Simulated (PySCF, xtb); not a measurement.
B(F)(OH)2(NH3) (BFH₅NO₂), SMILES N.OB(O)F (of its parts, which are bonded in the computed structure), neutral, multiplicity 1. One conformer was computed; it need not be the lowest.

Harmonic wavenumbers (cm⁻¹) from GFN2-xTB (xtb 6.7.1) at its own minimum, in rising order: 50, 170, 205, 228, 284, 363, 391, 404, 501, 522, 536, 789, 921, 935, 1100, 1193, 1245, 1501, 1517, 3447, 3497, 3498, 3674, 3678.

What does PySCF with B3LYP-D3(BJ)/def2-SVP give at its own minimum? (An estimate is asked for; the answer gives what the named calculation found.)

91, 195, 244, 302, 325, 413, 441, 459, 617, 763, 780, 851, 977, 1070, 1245, 1249, 1308, 1602, 1610, 3461, 3587, 3595, 3871, 3882. Paired by order, the mean absolute difference is 95 cm⁻¹ and the zero-point energies are 43.8 and 47.1 kcal/mol.
